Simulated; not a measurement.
The numbers below are computed, except where a source is named.
Sc XII, 10 electrons, occupied as [He] 2s2 2p5.5 3s0.5 (fractional occupations, a model configuration). Level of theory: scalar-relativistic Kohn-Sham, exchange-only LDA, spin-polarised, spherical densities, finite nucleus; open shells are filled with parallel spins first; Fermi nuclear charge, rms radius 3.5459 fm (a radial shooting solver on a logarithmic mesh with Libxc functionals).

Normalised radial functions P(r) = r R(r), r in bohr:

```
   r/bohr * 3p up (the largest magnitude, 1.19, reaches the edge; | marks zero)
 0.005886                             *
 0.007364                             *
 0.009213                             *
  0.01153                             *
  0.01442                             |*
  0.01804                             |*
  0.02257                             |*
  0.02824                             | *
  0.03561                             |  *
  0.04455                             |   *
  0.05574                             |     *
  0.06973                             |       *
  0.08724                             |         *
   0.1091                             |           *
   0.1365                             |             *
   0.1708                             |               *
   0.2154                             |              *
   0.2695                             |          *
   0.3372                             |   *
   0.4218                       *     |
   0.5278             *               |
   0.6603     *                       |
    0.826  *                          |
    1.033      *                      |
    1.303              *              |
     1.63                      *      |
     2.04                           * |
    2.552                            *|
```

3p up (empty): eigenvalue -244.04 eV, 1 radial node at r = 0.370 bohr, <r> = 0.877 bohr, 90 % of the charge inside 1.30 bohr.

Timing: the run behind this took 0.08 s of wall time on one thread (processor not recorded).
